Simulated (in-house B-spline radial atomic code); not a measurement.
## Zn3+: [He] 2s2 (2p1/2)2 (2p3/2)3 3s2 3p6 (3d3/2)3 (3d5/2)6 4s1 (with a hole in an inner shell)

Computed with a B-spline radial code for spherical atoms: Dirac-Kohn-Sham relativistic LDA, spherical fractional occupations, Fermi nucleus of rms radius 3.9283 fm.

Screening seen three ways: the hydrogenic charge with the same mean radius, Z_r = [3n² - l(l+1)]/(2<r>), the one with the same energy, Z_e = n√(-2ε), and Slater's rules. Values are occupation-weighted means over j.

```json
{"shell": "1s", "electrons": "2", "ε (eV)": "-9610.7", "<r> (bohr)": "0.05044", "Z_r": "29.74", "Z_e": "26.58", "Slater": "29.70"}
{"shell": "2s", "electrons": "2", "ε (eV)": "-1246.6", "<r> (bohr)": "0.2243", "Z_r": "26.75", "Z_e": "19.14", "Slater": "26.20"}
{"shell": "2p", "electrons": "5", "ε (eV)": "-1104", "<r> (bohr)": "0.1955", "Z_r": "25.58", "Z_e": "18.02", "Slater": "26.20"}
{"shell": "3s", "electrons": "2", "ε (eV)": "-183.45", "<r> (bohr)": "0.6639", "Z_r": "20.33", "Z_e": "11.02", "Slater": "19.60"}
{"shell": "3p", "electrons": "6", "ε (eV)": "-138.15", "<r> (bohr)": "0.6835", "Z_r": "18.29", "Z_e": "9.56", "Slater": "19.60"}
{"shell": "3d", "electrons": "9", "ε (eV)": "-62.668", "<r> (bohr)": "0.7475", "Z_r": "14.05", "Z_e": "6.44", "Slater": "10.20"}
{"shell": "4s", "electrons": "1", "ε (eV)": "-39.013", "<r> (bohr)": "1.921", "Z_r": "12.49", "Z_e": "6.77", "Slater": "6.55"}
```

The least bound orbital is 4s1/2 at -39.01 eV, and it is also the most diffuse (<r> = 1.921 bohr). The part-filled 2p shell lies below the filled 3p shell in orbital energy.

For the 1s electron the small component carries 1.17 % of the norm, the zero-frequency Breit interaction raises the level by 12.9 eV, self-energy by 6.682 eV, and vacuum polarisation lowers it by 0.6193 eV.

Time and hardware: the calculation behind this took 0.85 s (wall time) on one thread (processor not recorded).
